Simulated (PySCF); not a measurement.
A side-by-side comparison of computed properties.

First species: C5H12N2Si.
SMILES with atom numbers: `[CH3:1][C:2]1=[N:3][N:4]([SiH3:5])[CH2:6][C@H:7]1[CH3:8]` (hydrogens: H9, H10, H11 on C1; H12, H13, H14 on Si5; H15, H16 on C6; H17 on C7; H18, H19, H20 on C8)

Second species: C₄H₁₄OSi₂.
SMILES: `COCCC([SiH3])[SiH3]`

Levels: PBE0/pcSseg-1 for HOMO energy, LUMO energy and HOMO–LUMO gap. Geometries: GFN2-xTB. All species are isolated and taken at one optimised geometry, non-relativistic unless stated. Electronic properties by PySCF.

The conformers computed, where there is a choice (atom-mapped SMILES and torsion angles):
- `[CH3:1][O:2][CH2:3][CH2:4][CH:5]([SiH3:6])[SiH3:7]`: C1–O2–C3–C4 172°, O2–C3–C4–C5 -67°, C3–C4–C5–Si6 178°

The conformers of `CC1=NN([SiH3])C[C@H]1C` aren't listed.

Values for the first species:

```
HOMO energy   : -5.68 eV
LUMO energy   : 0.59 eV
HOMO–LUMO gap : 6.27 eV
```

(1) Estimate the same properties for the second species, and the change in each.

Results:

(1) 
```tsv
property	first	second	second less first
HOMO energy	-5.68 eV	-7.66 eV	-1.98 eV
LUMO energy	0.59 eV	0.72 eV	+0.13 eV
HOMO–LUMO gap	6.27 eV	8.38 eV	+2.11 eV
```

Time and hardware: of two timed runs behind this (PBE0/pcSseg-1 NMR shielding; inputs of 20 to 21 atoms), the shorter took 83 s of wall time and the longer 1.7 min, on one thread of Intel Xeon at 2.7 GHz (where recorded). Some hosts were shared, so the times are rough.
